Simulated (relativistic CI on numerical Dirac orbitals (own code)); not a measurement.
# Level scheme of Ds¹⁰²⁺

Computed by Dirac-Coulomb-Breit CI, separate exchange-only KLI orbitals for each configuration, model QED (radiative potential, 1s self-energy scaled to tabulated hydrogen-like ionisation energies), unscaled Slater integrals (own radial code, finite nucleus).

Configuration list (outside the closed core 1s2): 2s2 2p4, 2s 2p5, 2p6, 2s2 2p3 3s, 2s2 2p3 3p, 2s2 2p3 3d, 2p5 3s, 2p5 3p, 2s 2p4 3s, 2p5 3d, 2s2 2p3 4s, 2s 2p4 3p, 2s2 2p3 4p, 2s2 2p2 3s2, 2s2 2p3 4d, 2s 2p4 3d, 2s2 2p3 4f, 2s2 2p2 3s 3p, 2s2 2p3 5s, 2s2 2p2 3s 3d, 2s2 2p3 5p, 2s2 2p2 3p2, 2s2 2p3 5d, 2s2 2p3 5f, 2s2 2p3 5g, 2s2 2p2 3p 3d, 2s2 2p2 3d2, 2s 2p3 3s2, 2s 2p4 4s, 2s 2p4 4p, 2s 2p3 3s 3p, 2s 2p4 4d, 2s 2p4 4f, 2s 2p3 3s 3d, 2s 2p3 3p2, 2s 2p3 3p 3d. Levels of other configurations are missing.

The lowest level is 2s2 2p4 3P_2, with 67 % of that term; Hund's rules for 2s2 2p4 give 3P with J = 2, in agreement.

| No. | Configuration | Term | J | E (10³ cm⁻¹) | % | Next component (%) | jj configuration (%) |
| --- | --- | --- | --- | --- | --- | --- | --- |
| 1 | 2s2 2p4 | 3P | 2 | 0 | 67 | 33 1D | 2p3/2^2 (100) |
| 2 | 2s2 2p4 | 1S | 0 | 930 | 66 | 34 3P | 2p3/2^2 (100) |
| 3 | 2s2 2p4 | 3P | 1 | 80966 | 100 |  | 2p1/2 2p3/2^3 (100) |
| 4 | 2s2 2p4 | 1D | 2 | 81049 | 67 | 33 3P | 2p1/2 2p3/2^3 (100) |
| 5 | 2s 2p5 | 3P° | 2 | 86973 | 100 |  | 2s 2p3/2^3 (100) |
| 6 | 2s 2p5 | 1P° | 1 | 88262 | 66 | 34 3P° | 2s 2p3/2^3 (100) |
| 7 | 2p3(2P°) 3s | 3P° | 2 | 146968 | 50 | 23 5S° | 2p3/2 3s (100) |
| 8 | 2p3(2P°) 3s | 1P° | 1 | 147106 | 33 | 28 3D° | 2p3/2 3s (100) |
| 9 | 2p3(2P°) 3p | 3D | 2 | 148786 | 26 | 22 1D | 2p3/2 3p1/2 (100) |
| 10 | 2p3(2P°) 3p | 3P | 1 | 148807 | 33 | 19 5P | 2p3/2 3p1/2 (100) |
| 11 | 2s2 2p4 | 3P | 0 | 163005 | 66 | 33 1S | 2p3/2^4 (99) |
| 12 | 2s 2p5 | 3P° | 0 | 168376 | 100 |  | 2s 2p1/2 2p3/2^4 (100) |
| 13 | 2s 2p5 | 3P° | 1 | 168711 | 66 | 34 1P° | 2s 2p1/2 2p3/2^4 (100) |
| 14 | 2p3(2P°) 3p | 3D | 3 | 172226 | 52 | 23 5P | 2p3/2 3p3/2 (100) |
| 15 | 2p3(4S°) 3p | 3P | 1 | 172247 | 34 | 29 1P | 2p3/2 3p3/2 (100) |
| 16 | 2p3(2P°) 3p | 3P | 2 | 172663 | 46 | 22 1D | 2p3/2 3p3/2 (100) |
| 17 | 2p3(2D°) 3p | 3P | 0 | 173065 | 67 | 33 1S | 2p3/2 3p3/2 (100) |
| 18 | 2p3(2P°) 3d | 3D° | 2 | 173780 | 33 | 28 3F° | 2p3/2 3d3/2 (100) |
| 19 | 2p3(2P°) 3d | 3F° | 3 | 173857 | 27 | 24 1F° | 2p3/2 3d3/2 (100) |
| 20 | 2p3(2P°) 3d | 3D° | 1 | 173941 | 37 | 27 3P° | 2p3/2 3d3/2 (100) |
| 21 | 2p3(2P°) 3d | 3P° | 0 | 174072 | 66 | 23 5D° | 2p3/2 3d3/2 (100) |
| 22 | 2p6 | 1S | 0 | 175852 | 99 |  | closed (99) |
| 23 | 2p3(2P°) 3d | 3F° | 4 | 178388 | 52 | 23 5D° | 2p3/2 3d5/2 (100) |
| 24 | 2p3(4S°) 3d | 3D° | 2 | 178552 | 34 | 28 3P° | 2p3/2 3d5/2 (100) |
| 25 | 2p3(2P°) 3d | 3D° | 3 | 178723 | 49 | 20 1F° | 2p3/2 3d5/2 (100) |
| 26 | 2p3(2P°) 3d | 1P° | 1 | 178940 | 31 | 30 3D° | 2p3/2 3d5/2 (100) |
| 27 | 2p3(2P°) 4s | 3P° | 2 | 223090 | 50 | 23 5S° | 2p3/2 4s (100) |
| 28 | 2p3(2P°) 4s | 1P° | 1 | 223134 | 33 | 28 3D° | 2p3/2 4s (100) |
| 29 | 2p3(2P°) 4p | 3D | 2 | 223812 | 26 | 22 1D | 2p3/2 4p1/2 (100) |
| 30 | 2p3(2P°) 4p | 3P | 1 | 223822 | 33 | 19 5P | 2p3/2 4p1/2 (100) |
| 31 | 2p3(4S°) 3s | 5S° | 2 | 227900 | 54 | 36 3D° | 2p1/2 2p3/2^2 3s (100) |
| 32 | 2p3(2D°) 3s | 3D° | 3 | 228004 | 100 |  | 2p1/2 2p3/2^2 3s (100) |
| 33 | 2p3(4S°) 3s | 3S° | 1 | 228073 | 56 | 44 3D° | 2p1/2 2p3/2^2 3s (100) |
| 34 | 2p3(2D°) 3s | 1D° | 2 | 228167 | 68 | 30 3D° | 2p1/2 2p3/2^2 3s (100) |
| 35 | 2p3(2P°) 3s | 3P° | 0 | 228960 | 100 |  | 2p1/2 2p3/2^2 3s (100) |
| 36 | 2p3(2P°) 3s | 3P° | 1 | 228970 | 67 | 33 1P° | 2p1/2 2p3/2^2 3s (100) |
| 37 | 2p3(4S°) 3p | 5P | 1 | 229608 | 46 | 22 3D | 2p1/2 2p3/2^2 3p1/2 (100) |
| 38 | 2p3(2D°) 3p | 3F | 2 | 229634 | 33 | 29 3P | 2p1/2 2p3/2^2 3p1/2 (100) |
| 39 | 2p3(2D°) 3p | 3F | 3 | 229683 | 44 | 33 1F | 2p1/2 2p3/2^2 3p1/2 (100) |
| 40 | 2p3(2D°) 3p | 3P | 2 | 230585 | 47 | 22 1D | 2p1/2 2p3/2^2 3p1/2 (98) |
| 41 | 2p3(2P°) 3p | 3D | 1 | 230591 | 74 | 22 1P | 2p1/2 2p3/2^2 3p1/2 (100) |
| 42 | 2p3(2P°) 3p | 3P | 0 | 231509 | 65 | 33 1S | 2p1/2 2p3/2^2 3p1/2 (98) |
| 43 | 2s 2p4(3P)<4P> 3s | 5P | 3 | 233059 | 63 | 30 3D | 2s 2p3/2^2 3s (94) |
| 44 | 2s 2p4(3P)<4P> 3s | 3P | 2 | 233367 | 28 | 24 2s2 2p3 4p 3P | 2p3/2 4p3/2 (51) |
| 45 | 2p3(4S°) 4p | 3P | 1 | 233405 | 33 | 29 1P | 2p3/2 4p3/2 (98) |

Energies count from the lowest computed level; ° marks odd parity. Percentages are summed over parent terms; the parents shown are those of the largest component, closed shells are left out there, and <> holds an intermediate term. Filled j subshells are mostly left out of the jj labels.

The mean weight of the leading LS term, summed over parents, in these 45 levels is 55 %, and that of the leading jj configuration (from the same eigenvectors) 99 %, so jj coupling describes them better and the LS labels are nominal.

At this charge energies of transitions that change n are usually good to better than 1 %, and those within a shell (Δn = 0) to a few per cent.

LS names give the leading component of a level, which can be under half, so a name can repeat, a term be missing and a line seem to break the LS rules.

Timing: the run behind this needed 3.8 s (wall time) on one thread (processor not recorded).
